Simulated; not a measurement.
[Cr(NCSe)4]2- (CrC₄Se₄N₄²⁻), relaxed as a triplet with UKS PBE-D4/def2-SVP, starting from the PBE-D4/def2-SVP geometry of the charge -2 quintet. Force threshold 0.03 eV/Å.

A multiply charged anion in the gas phase is held together partly by the finite basis. The charge -2 triplet is spin-contaminated (final ⟨S²⟩ up to 3.01, 2.00 for a pure state). The highest occupied level of the charge -2 triplet lies above zero (up to 1.94 eV). The electron is either unbound and held by the finite basis, or the level is raised by self-interaction error. At PBE-D4/def2-SVP a quintet of charge -2 lies 1.10 eV below the triplet, each at its own geometry.

Start:

Cartesian coordinates in Å:
```
Cr 0.000 -0.004 0.009
N -0.197 1.086 -1.642
C -0.311 1.733 -2.638
Se -0.481 2.698 -4.124
N 1.850 -0.484 -0.538
C 2.960 -0.759 -0.878
Se 4.616 -1.171 -1.383
N 0.191 -1.111 1.650
C 0.301 -1.779 2.632
Se 0.465 -2.776 4.098
N -1.845 0.495 0.558
C -2.950 0.805 0.884
Se -4.599 1.267 1.372
```

```tsv
step	energy (eV)	largest force component (eV/Å)	SCF passes
1	-299833.7062	0.212	102
2	-299833.7116	0.103	37
3	-299833.7135	0.006	38
```

Force components are those of the run's own axes.

End:

Cartesian coordinates in Å:
```
Cr 0.000 -0.002 0.004
N -0.197 1.079 -1.632
C -0.314 1.729 -2.626
Se -0.489 2.697 -4.109
N 1.834 -0.480 -0.534
C 2.945 -0.762 -0.867
Se 4.603 -1.183 -1.360
N 0.190 -1.098 1.630
C 0.302 -1.766 2.613
Se 0.469 -2.761 4.079
N -1.828 0.492 0.550
C -2.933 0.799 0.880
Se -4.582 1.255 1.372
```

By distances, no bond broke or formed. The bond that changes most is Cr1–N2, from 1.99 to 1.97 Å (atoms count from 1).

No frequencies were taken in this run, so the end may be a saddle point.

It took 18 s on 2 threads of AMD EPYC 7R13 on a shared host and a share (18 GiB) of an NVIDIA H100 80GB HBM3, peak host memory 0.97 GiB.
